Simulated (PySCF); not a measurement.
Isomers of C6H14Si3, mass 170.040 u with the commonest isotopes. Method: PBE0/pcSseg-1 in PySCF (dipole) on a GFN2-xTB geometry, gas phase. One conformer each, none proved a minimum here; rigid rotors.

Question: Order these by out-of-plane moment Σ m c² = (Ia + Ib − Ic)/2, largest first.
A. `[CH:1]#[C:2][C@@H:3]1[SiH2:4][CH2:5][SiH2:6][C@H:7]([CH3:8])[SiH2:9]1` with C2–C3–Si4–C5 -70°, C3–Si4–C5–Si6 -56°, Si4–C5–Si6–C7 57°, C5–Si6–C7–C8 71°
B. `[CH:1]#[C:2][SiH2:3][Si@:4]([CH3:5])([CH:6]=[CH2:7])[CH2:8][SiH3:9]` with C2–Si3–Si4–C5 -166°, Si3–Si4–C6–C7 114°, Si3–Si4–C8–Si9 -67°
C. `[CH2:1]=[C:2]([CH3:3])[Si:4]([SiH3:5])([SiH3:6])[C:7]#[C:8][CH3:9]` with C1–C2–Si4–Si5 -112°
D. `[CH2:1]=[C:2]([SiH3:3])[Si@H:4]([SiH3:5])[C:6]#[C:7][CH2:8][CH3:9]` with C1–C2–Si4–Si5 117°
E. `[CH2:1]=[CH:2][CH2:3][Si@H:4]([SiH3:5])[SiH2:6][C:7]#[C:8][CH3:9]` with C1–C2–C3–Si4 -98°, C2–C3–Si4–Si5 -175°, C3–Si4–Si6–C7 61°

Answer: C (262.45 u·Å²), E (156.80 u·Å²), A (147.52 u·Å²), B (138.42 u·Å²), D (53.79 u·Å²).

Question: Order these by dipole moment, smallest first.
A. `[CH:1]#[C:2][C@@H:3]1[SiH2:4][CH2:5][SiH2:6][C@H:7]([CH3:8])[SiH2:9]1` with C2–C3–Si4–C5 -70°, C3–Si4–C5–Si6 -56°, Si4–C5–Si6–C7 57°, C5–Si6–C7–C8 71°
B. `[CH2:1]=[C:2]([SiH3:3])[Si@H:4]([SiH3:5])[C:6]#[C:7][CH2:8][CH3:9]` with C1–C2–Si4–Si5 117°
C. `[CH2:1]=[C:2]([CH3:3])[Si:4]([SiH3:5])([SiH3:6])[C:7]#[C:8][CH3:9]` with C1–C2–Si4–Si5 -112°
D. `[CH2:1]=[CH:2][CH2:3][Si@H:4]([SiH3:5])[SiH2:6][C:7]#[C:8][CH3:9]` with C1–C2–C3–Si4 -98°, C2–C3–Si4–Si5 -175°, C3–Si4–Si6–C7 61°

Answer: A (0.56 D), D (1.36 D), C (1.50 D), B (2.13 D).

Question: Order these by rotational constant B, largest first.
A. `[CH:1]#[C:2][C@@H:3]1[SiH2:4][CH2:5][SiH2:6][C@H:7]([CH3:8])[SiH2:9]1` with C2–C3–Si4–C5 -70°, C3–Si4–C5–Si6 -56°, Si4–C5–Si6–C7 57°, C5–Si6–C7–C8 71°
B. `[CH2:1]=[C:2]([SiH3:3])[Si@H:4]([SiH3:5])[C:6]#[C:7][CH2:8][CH3:9]` with C1–C2–Si4–Si5 117°
C. `[CH2:1]=[CH:2][CH2:3][Si@H:4]([SiH3:5])[SiH2:6][C:7]#[C:8][CH3:9]` with C1–C2–C3–Si4 -98°, C2–C3–Si4–Si5 -175°, C3–Si4–Si6–C7 61°
D. `[CH:1]#[C:2][SiH2:3][Si@:4]([CH3:5])([CH:6]=[CH2:7])[CH2:8][SiH3:9]` with C2–Si3–Si4–C5 -166°, Si3–Si4–C6–C7 114°, Si3–Si4–C8–Si9 -67°
E. `[CH2:1]=[C:2]([CH3:3])[Si:4]([SiH3:5])([SiH3:6])[C:7]#[C:8][CH3:9]` with C1–C2–Si4–Si5 -112°

Answer: A (947.4 MHz), D (792.3 MHz), C (650.1 MHz), E (607.0 MHz), B (476.2 MHz).

```
                                SMILES  point group  Ia (u·Å²)  Ib (u·Å²)  Ic (u·Å²)      κ  μa (D)  μb (D)  μc (D)
        C=C([SiH3])[Si@H]([SiH3])C#CCC           C1     397.11    1061.17    1350.69  -0.77    1.91    0.81    0.50
          C=CC[Si@H]([SiH3])[SiH2]C#CC           C1     583.18     777.38    1046.97  -0.13    0.77    0.02    1.13
         C#C[SiH2][Si@](C)(C=C)C[SiH3]           C1     597.34     637.87     958.36   0.66    1.04    0.22    0.70
        C=C(C)[Si]([SiH3])([SiH3])C#CC           C1     547.79     832.59     855.48  -0.90    1.31    0.74    0.03
C#C[C@@H]1[SiH2]C[SiH2][C@H](C)[SiH2]1           C1     441.21     533.46     679.63   0.01    0.44    0.06    0.35
```

Run times: 5 timed runs behind this (PBE0/pcSseg-1 NMR shielding; inputs of 23 atoms) needed 1.8 to 2.3 min of wall time each (median 2.2 min), on one thread of Arm Neoverse N1. The hosts were shared with other jobs.
